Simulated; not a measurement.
C3H7Si (SMILES C1C[SiH]C1), doublet, geometry from GFN2-xTB. Base run: MP2/STO-3G.

The input:
Input:
```yaml
crystal:
  periodic: [false, false, false]
  atoms:
    - {symbol: C, position_ang: [0.07166054, -1.07389880, 0.75107332]}
    - {symbol: C, position_ang: [1.21647703, -0.21911639, 0.17752608]}
    - {symbol: Si, position_ang: [-0.07160241, 0.97363099, -0.59501866]}
    - {symbol: C, position_ang: [-1.14255145, -0.50388412, -0.00456330]}
    - {symbol: H, position_ang: [-0.03171157, -0.90288341, 1.82284416]}
    - {symbol: H, position_ang: [0.21309311, -2.14337808, 0.59131516]}
    - {symbol: H, position_ang: [1.82583574, -0.77478368, -0.53242339]}
    - {symbol: H, position_ang: [1.88638902, 0.18932069, 0.93237250]}
    - {symbol: H, position_ang: [-0.27982443, 2.23653886, 0.12751811]}
    - {symbol: H, position_ang: [-1.99632117, -0.27937673, 0.63267274]}
    - {symbol: H, position_ang: [-1.48854371, -1.17487564, -0.78825468]}
basis:
  gaussian:
    orbitals: STO-3G
magnetization: {spin_polarized: true, initial_magnetization: 1}
correlation: {method: mp2}
```

The base run was repeated with changes; each row names its change, and settings that it needs were set with it.

```tsv
change	ΔE vs base (eV)	SCF-reference <S^2>
base	0.00	0.751
charge = 0; multiplicity = 6	20.81	8.773
charge = 1; multiplicity = 1	4.94	0.000
charge = 2; multiplicity = 2	20.36	0.889
charge = 0; multiplicity = 4	9.77	3.769
charge = 1; multiplicity = 3	7.67	2.023
charge = -1; multiplicity = 1	5.02	0.000
```

All states are at the same geometry, so the differences are vertical. Another spin state of an ion may lie lower. Anions depend strongly on diffuse functions, and one that lies above the neutral species isn't bound at this level. A row whose <S^2> is well above S(S+1) is a mixture of spin states.
